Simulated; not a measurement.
Values are calculated unless marked as measured or tabulated.
All-electron atom: Br+ in [Ar] 3d10 4s2 4p4 (the NIST ground configuration). Code: a radial shooting solver on a logarithmic mesh with Libxc functionals. Model: Dirac Kohn-Sham, LDA (Slater exchange, VWN5 correlation), spin-unpolarised, spherical densities, point nucleus; open shells fill j = l - 1/2 first.

X-ray form factor f0, the Fourier transform of the density (f0(0) = 34):

sin(theta)/lambda (1/angstrom)  f0 (electrons)
0.05                                    33.439
0.1                                     31.936
0.15                                    29.903
0.2                                     27.748
0.25                                    25.722
0.3                                     23.913
0.4                                     20.857
0.5                                     18.251
0.6                                     15.906
0.8                                     11.997
1                                        9.287
1.25                                     7.305
1.5                                      6.225
2                                        4.922

Timing: the run behind this needed 0.17 s on one thread (processor not recorded).
